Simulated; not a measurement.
C2H7OS (SMILES CS(C)=[OH+]), charge +1, singlet, geometry from GFN2-xTB. Base run: MP2/STO-3G.

Input for the program:
Input:
```yaml
crystal:
  periodic: [false, false, false]
  atoms:
    - {symbol: C, position_ang: [1.40171610, -0.75481551, -0.13144872]}
    - {symbol: S, position_ang: [-0.02631153, 0.13107076, 0.51316754]}
    - {symbol: C, position_ang: [-1.33721783, -0.83710786, -0.25086280]}
    - {symbol: O, position_ang: [-0.02031928, 1.38387242, -0.48762225]}
    - {symbol: H, position_ang: [2.30606292, -0.23659248, 0.17712055]}
    - {symbol: H, position_ang: [1.41064987, -1.75703652, 0.28732886]}
    - {symbol: H, position_ang: [1.35483657, -0.79600116, -1.21589801]}
    - {symbol: H, position_ang: [-1.19383558, -0.87257702, -1.32701691]}
    - {symbol: H, position_ang: [-2.29439263, -0.37481498, -0.02345354]}
    - {symbol: H, position_ang: [-1.32246003, -1.83915389, 0.16816870]}
    - {symbol: H, position_ang: [-0.06431200, 2.25960481, -0.08208314]}
basis:
  gaussian:
    orbitals: STO-3G
total_charge: 1
magnetization: {spin_polarized: false}
correlation: {method: mp2}
```

Each row names what was changed in the base input (with any setting that the change needs).

```
change                        ΔE vs base (eV)  SCF-reference <S^2>
----------------------------  ---------------  -------------------
base                                     0.00                0.000
charge = 1; multiplicity = 5            16.45                6.018
charge = 2; multiplicity = 2                …                    …
charge = 3; multiplicity = 1            39.51                0.000
charge = 0; multiplicity = 2             2.08                0.761
charge = 1; multiplicity = 3                …                    …
charge = 2; multiplicity = 4            21.20                3.760
reference = unrestricted                 0.00                0.000
```

Question: Complete the blanks.

Answer: 
- charge = 2; multiplicity = 2, ΔE vs base (eV): 14.83
- charge = 2; multiplicity = 2, SCF-reference <S^2>: 0.760
- charge = 1; multiplicity = 3, ΔE vs base (eV): 6.60
- charge = 1; multiplicity = 3, SCF-reference <S^2>: 2.007

All states are at the same geometry, so the differences are vertical. Another spin state of an ion may lie lower. Anions depend strongly on diffuse functions, and one that lies above the neutral species isn't bound at this level. A row whose <S^2> is well above S(S+1) is a mixture of spin states.
